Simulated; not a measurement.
Reactions of C2H8BNSi, SMILES `CN1B[SiH]1C`.

Gas-phase electronic energies from the program, PBE0-D4/def2-TZVP geometries. CCSD(T)/CBS is the MP2 limit (def2-TZVPP, def2-QZVPP) plus CCSD(T) − MP2 in def2-TZVPP, frozen cores. This one scheme is used for every species, atoms too. DFT in def2-TZVPP. No spin–orbit coupling; open shells (•) take unrestricted orbitals. Spin–orbit coupling would lower the free atoms: a little for B, C, Si. Elements past krypton have def2 core potentials. For Sn outer-core shells are correlated without core-valence functions, so the limit isn't a true one: a few kJ/mol of doubt a bond, and 10 to 20 or more in all where bonds break to atoms. One conformer a species, not always the lowest.

```
                                                                     reaction  PBE-D4 (kcal/mol)  r2SCAN-D4 (kcal/mol)  MP2/CBS(def2) (kcal/mol)  ωB97M-V (kcal/mol)  CCSD(T)/CBS(def2) (kcal/mol)
                                              `CN1B[SiH]1C` → `C=C([SiH3])BN`               -6.4                  -7.6                      -8.8                -9.6                         -10.7
                                  `CN1B[SiH]1C` → B• + 2 C• + 8 H• + N• + Si•             1178.8                1161.0                    1166.8              1162.1                        1153.5
                            `CN1B[SiH]1C` → `CN1B[SiH2]1` + `[CH2]` (triplet)              115.9                 109.5                     118.0               115.2                         114.4
                 `CN1B[SiH]1C` + `C[SiH](O)O` → `CO[SiH](C)O` + `CN1B[SiH2]1`               23.5                  24.0                      26.1                23.8                          24.2
                                     `CN1B[SiH]1C` + H₂ → `CN1B[SiH2]1` + CH₄               -5.4                  -5.6                      -4.6                -5.9                          -5.9
`CN1B[SiH]1C` + `[OH][SnH]([Cl])[Cl]` → `C[O][SnH]([Cl])[Cl]` + `CN1B[SiH2]1`               23.1                  23.8                      25.1                23.7                          23.4
                                              `CN1B[SiH]1C` → `C=CB(N)[SiH3]`               -2.8                  -2.6                      -1.5                -3.3                          -4.9
                                                `CN1B[SiH]1C` → `C=NBC[SiH3]`                2.5                   2.4                       5.3                 2.5                           2.8
```

Largest T1 diagnostic: 0.014, for `C=NBC[SiH3]`.

Wall-clock times of runs on species here (2 to 13 atoms): PBE-D4/def2-TZVPP single point (12 runs), 0.1 to 15 s each on 2 to 4 threads, plus one NVIDIA H100 GPU for one of the runs; CCSD(T)/def2-QZVPP single point (4 runs), 0.15 to 8.5 s each on 2 threads, plus one NVIDIA H100 GPU for one of the runs; MP2/def2-QZVPP single point (8 runs), 13 to 45 s each on 2 to 4 threads, plus one NVIDIA H100 GPU for one of the runs; PBE0-D4/def2-TZVP vibrational analysis (8 runs), 0.15 s to 3.3 min each on 2 to 4 threads. They ran on various AMD EPYC, Arm Neoverse and Intel Xeon processors (where recorded). Some hosts and some GPUs were shared, so the times are rough. The program was a development build.
